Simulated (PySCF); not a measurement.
These 10 structures share the formula C9H10. The calculation used PBE0-D3(BJ)/def2-SVP geometry optimisation, gas phase (PySCF). Energies are electronic, without zero-point or thermal terms, for one conformer each. No frequencies were run at this level. Point groups hold within 0.08 Å.

Question: Rank from lowest to highest electronic energy at this level (kcal/mol).
A. `[CH2:1]=[CH:2][C:3]1=[CH:4][CH:5]=[CH:6][CH2:7][CH:8]=[CH:9]1` with C1–C2–C3–C4 -174°, C3–C4–C5–C6 -32°, C5–C6–C7–C8 67°, C6–C7–C8–C9 -68°, C2–C3–C9–C8 -152°
B. `CC1=CC2=C(C=C1)CC2`
C. `[CH2:1]=[CH:2]/[CH:3]=[CH:4]/[C:5](=[CH2:6])[C:7]#[C:8][CH3:9]` with C1–C2–C3–C4 180°, C3–C4–C5–C6 180°
D. `[cH:1]1[cH:2][cH:3][c:4]2[c:5]([cH:6]1)[CH2:7][CH2:8][CH2:9]2` with C4–C5–C7–C8 -17°, C5–C7–C8–C9 27°, C7–C8–C9–C4 -27°, C3–C4–C9–C8 -164°
E. `[CH:1]#[C:2][C:3]#[C:4][C@@H:5]([CH:6]=[CH2:7])[CH2:8][CH3:9]` with C4–C5–C6–C7 -119°, C4–C5–C8–C9 173°
F. `[CH2:1]=[CH:2][c:3]1[cH:4][cH:5][cH:6][c:7]([CH3:8])[cH:9]1` with C1–C2–C3–C4 0° (3-methylstyrene)
G. `[CH2:1]=[C:2]([CH3:3])[c:4]1[cH:5][cH:6][cH:7][cH:8][cH:9]1` with C1–C2–C4–C5 -154° (alpha-methylstyrene)
H. `C#C/C(C)=C1/CCC1=C`
I. `[CH:1]#[C:2]/[CH:3]=[CH:4]\[C:5]([CH:6]=[CH2:7])=[CH:8]/[CH3:9]` with C3–C4–C5–C6 11°, C4–C5–C6–C7 -140°
J. `C#C[C@@]1(C)[C@@H]2[C@@H]3C[C@H]1[C@@H]32`

Answer: D (0.0), F (20.1), G (20.7), B (26.7), A (53.9), C (90.4), H (95.5), I (100.2), J (111.8), E (116.0).

As drawn, the lowest has an aromatic ring, which the highest lacks; the highest has a C≡C bond and a C=C bond outside aromatic rings, which the lowest lacks. Neighbours under 2.5 kcal/mol apart (C=Cc1cccc(C)c1 and C=C(C)c1ccccc1) can change places with a better method, another conformer or zero-point energy.

```tsv
SMILES	E (Eh)	E rel (kcal/mol)	dipole (D)	point group	A, B, C (MHz)
c1ccc2c(c1)CCC2	-348.34203	0.0	0.59	Cs	3545, 1501, 1084
C=Cc1cccc(C)c1	-348.30998	20.1	0.57	near Cs	3527, 1124, 857.1
C=C(C)c1ccccc1	-348.30908	20.7	0.34	–	3588, 1204, 928.2
Cc1ccc2c(c1)CC2	-348.29949	26.7	0.24	–	3930, 1277, 981.8
C=CC1=CC=CCC=C1	-348.25606	53.9	0.55	C1	3388, 1244, 968.0
C=C/C=C/C(=C)C#CC	-348.19799	90.4	0.81	–	2037, 874.0, 613.9
C#C/C(C)=C1/CCC1=C	-348.18977	95.5	0.84	Cs	2392, 1403, 899.2
C#C/C=C\C(C=C)=C/C	-348.18229	100.2	1.19	C1	2556, 1087, 781.3
C#C[C@@]1(C)[C@@H]2[C@@H]3C[C@H]1[C@@H]32	-348.16386	111.8	0.76	C1	3203, 1531, 1317
C#CC#C[C@@H](C=C)CC	-348.15725	116.0	1.23	C1	3091, 713.5, 599.1
```

Cost: 10 timed runs behind this (PBE0-D3(BJ)/def2-SVP geometry optimisation; inputs of 19 atoms) needed 51 s to 7 min of wall time each (median 2 min), on one thread of Arm Neoverse N1 or Arm Neoverse V1 (where recorded). Some hosts were shared with other jobs, which can slow a run.
